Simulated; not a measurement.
cis-Pd(acnac)2 (C10H16N2O2Pd), relaxed as a singlet with RKS PBE-D4/def2-SVP, starting from the GFN2-xTB geometry. Force threshold 0.03 eV/Å.

In the def2 sets Pd takes a core potential; there is no spin–orbit coupling. Another isomer (singlet) lies 0.13 eV lower at PBE0-D4/def2-TZVP; other spin states weren't run for this one.

Start:

```csv
atom,x (Å),y (Å),z (Å)
C1,-0.331,-0.094,2.972
C2,-0.800,0.532,4.271
C3,0.269,-1.352,3.032
C4,0.756,-2.072,1.938
C5,1.377,-3.424,2.192
C6,-0.864,2.268,-1.750
C7,-1.490,3.637,-1.927
C8,-0.409,1.605,-2.890
C9,0.193,0.344,-2.909
C10,0.624,-0.221,-4.241
N11,0.710,-1.654,0.692
N12,0.415,-0.391,-1.842
O13,-0.530,0.598,1.934
O14,-0.812,1.845,-0.560
Pd15,-0.037,0.068,0.038
H16,-0.606,-0.110,5.123
H17,-0.294,1.485,4.410
H18,-1.868,0.734,4.202
H19,0.367,-1.810,4.003
H20,1.371,-3.673,3.248
H21,2.407,-3.432,1.838
H22,0.826,-4.193,1.649
H23,1.115,-2.322,0.036
H24,-1.537,3.929,-2.970
H25,-2.493,3.627,-1.504
H26,-0.907,4.368,-1.371
H27,-0.531,2.104,-3.837
H28,0.373,0.448,-5.058
H29,0.137,-1.181,-4.414
H30,1.702,-0.383,-4.243
H31,0.866,-1.280,-2.061
```

Q: Estimate the energy that the relaxation releases and the steps that it takes.

A: 4.3 kcal/mol, in 4 steps; 11 s on 2 threads of AMD EPYC 7R13 on a shared host and a share (18 GiB) of an NVIDIA H100 80GB HBM3. No frequencies were taken in this run, so the end may be a saddle point.

Q: Does the start keep its bonding and symmetry?

A: By distances, no bond broke or formed. The bond that changes most is C6–O14, from 1.26 to 1.29 Å (atoms count from 1). Point group C2v at the start, C2v at the end, both within 0.05 Å.

Q: Predict the relaxed structure.

A: 
```xyz
31

C    -0.334   -0.080    2.969
C    -0.814    0.582    4.242
C     0.269   -1.353    3.032
C     0.762   -2.090    1.928
C     1.385   -3.448    2.177
C    -0.870    2.271   -1.737
C    -1.502    3.640   -1.869
C    -0.412    1.603   -2.890
C     0.202    0.327   -2.918
C     0.642   -0.242   -4.252
N     0.713   -1.661    0.673
N     0.422   -0.410   -1.837
O    -0.534    0.618    1.909
O    -0.811    1.836   -0.530
Pd   -0.029    0.054    0.030
H    -0.632   -0.038    5.139
H    -0.305    1.560    4.364
H    -1.898    0.798    4.159
H     0.365   -1.814    4.023
H     1.383   -3.709    3.251
H     2.435   -3.470    1.819
H     0.831   -4.239    1.629
H     1.114   -2.315   -0.009
H    -1.560    3.982   -2.918
H    -2.522    3.618   -1.433
H    -0.919    4.374   -1.277
H    -0.539    2.116   -3.852
H     0.380    0.428   -5.090
H     0.164   -1.228   -4.435
H     1.741   -0.399   -4.266
H     0.876   -1.310   -2.029
```
Bond lengths: 8 × C–C 1.41 to 1.52 Å; 2 × C–N 1.33 Å; 2 × C–O 1.29 Å; 2 × N–Pd 1.98 Å; 2 × O–Pd 2.03 Å; 14 × C–H 1.10 to 1.11 Å; 2 × H–N 1.03 Å.
